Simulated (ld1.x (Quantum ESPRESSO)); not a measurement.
## Transferability test, TM semilocal potential for Fm

* Element: Fm (Z = 100)
* Generator: ld1.x (Quantum ESPRESSO) 7.5
* Type: norm-conserving Troullier–Martins (semilocal form)
* Functional: PBEsol
* Relativity: non-relativistic
* Frozen core: [Rn] 5f11
* Valence charge: 3
* Reference configuration: 6d2 7s1 7p0
* Partial waves: 7s (bound): rc 3.30 bohr; 6d (bound): rc 3.65 bohr; 6f channel at -0.15 Ry: rc 4.25 bohr; 7p (bound, empty): rc 4.20 bohr
* Local potential: the p channel
* Core correction: Bessel-smoothed model core inside 2.15 bohr

Energies are relative to the spin-unpolarised reference configuration 6d2 7s1 7p0; without spin polarisation the order of configurations can differ from experiment.

```json
{"valence configuration": "6d1 7s2 7p0", "charge": "0", "ΔE all-electron (eV)": "-0.523", "error AE − PS (meV)": "-60"}
{"valence configuration": "6d1 7s1 7p0", "charge": "+1", "ΔE all-electron (eV)": "5.501", "error AE − PS (meV)": "-60"}
{"valence configuration": "6d1 7s0 7p0", "charge": "+2", "ΔE all-electron (eV)": "16.432", "error AE − PS (meV)": "-134"}
{"valence configuration": "6d1 7s0 7p2", "charge": "0", "ΔE all-electron (eV)": "4.161", "error AE − PS (meV)": "-127"}
{"valence configuration": "6d0 7s2 7p1", "charge": "0", "ΔE all-electron (eV)": "2.227", "error AE − PS (meV)": "-367"}
{"valence configuration": "6d2 7s0 7p0", "charge": "+1", "ΔE all-electron (eV)": "5.155", "error AE − PS (meV)": "-9.2"}
{"valence configuration": "6d1 7s0 7p1", "charge": "+1", "ΔE all-electron (eV)": "8.342", "error AE − PS (meV)": "-109"}
```

Levels in the configuration 6d2 7s0 7p0:

```
level  all-electron (eV)  pseudo (eV)
   6d             -7.376       -7.373
```

The calculation behind this needed 2.2 s of wall time on one thread (processor not recorded).
